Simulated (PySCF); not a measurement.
Members of one series of related molecules.

All values: PBE0/pcSseg-1 (PySCF) at PBE0-D3(BJ)/def2-SVP geometries, gas phase, one conformer each. The calculation is non-relativistic, for selenium too.

Task: Rank by dipole moment, lowest first.
A. `[F:1][C:2]([F:3])([F:4])[CH2:5][SeH:6]` with C2–C5–Se6–H -68°
B. `[SeH:1][CH:2]1[CH2:3][CH2:4]1` with H–Se1–C2–C3 142°
C. `[CH2:1]=[CH:2][CH2:3][SeH:4]` with C1–C2–C3–Se4 -117°, C2–C3–Se4–H 58°

Result: C (1.21 D), B (1.43 D), A (1.71 D).

All values together:

```csv
SMILES,formula,μ (D),HOMO (eV),LUMO (eV),lowest IAO charge (e),highest IAO charge (e),lowest Hirshfeld charge (e),highest Hirshfeld charge (e)
[SeH]C1CC1,C3H6Se,1.43,-6.49,0.34,-0.282 (C),+0.154 (H),-0.092 (C),+0.051 (H)
CCC[SeH],C3H8Se,1.61,-6.42,0.29,-0.410 (C),+0.149 (H),-0.113 (C),+0.044 (H)
FC(F)(F)C[SeH],C2H3F3Se,1.71,-7.11,-0.18,-0.429 (C),+0.810 (C),-0.117 (C),+0.249 (C)
C=CC[SeH],C3H6Se,1.21,-6.54,-0.30,-0.360 (C),+0.164 (H),-0.103 (C),+0.049 (H)
```

Conformers: `[SeH:1][CH:2]1[CH2:3][CH2:4]1` with H–Se1–C2–C3 142°; `[CH3:1][CH2:2][CH2:3][SeH:4]` with C1–C2–C3–Se4 -178°, C2–C3–Se4–H -63°; `[F:1][C:2]([F:3])([F:4])[CH2:5][SeH:6]` with C2–C5–Se6–H -68°; `[CH2:1]=[CH:2][CH2:3][SeH:4]` with C1–C2–C3–Se4 -117°, C2–C3–Se4–H 58°.

Run times: 4 timed runs behind this (PBE0/pcSseg-1 NMR shielding; inputs of 9 to 12 atoms) took 8.1 to 12 s of wall time each, on one thread (processor not recorded).
